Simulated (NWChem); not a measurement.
```json
[
 {"": "A", "SMILES": "[CH3][Ge]([CH3])([CH3])[Cl]", "formula": "C3H9ClGe", "geometry optimised at": "PBE0/def2-SVP"},
 {"": "B", "SMILES": "[NH]=[Mo]([NH2])(=[O])[F]", "formula": "MoN2H3OF", "geometry optimised at": "PBE0/def2-SVP"},
 {"": "C", "SMILES": "O1[Si@H](F)CC1=O", "formula": "C2H3FO2Si", "geometry optimised at": "PBE0/def2-SVP"},
 {"": "D", "SMILES": "O[SiH](O)O", "formula": "SiH4O3", "geometry optimised at": "PBE0/def2-SVP"}
]
```

Q: Rank by dipole moment, lowest first, as NWChem gives it at M06/def2-SVP; def2 core potentials past Kr. Flexible species stand in one conformer each, which need not be the lowest.

A: D (1.70 D), A (2.72 D), B (3.27 D), C (3.79 D)
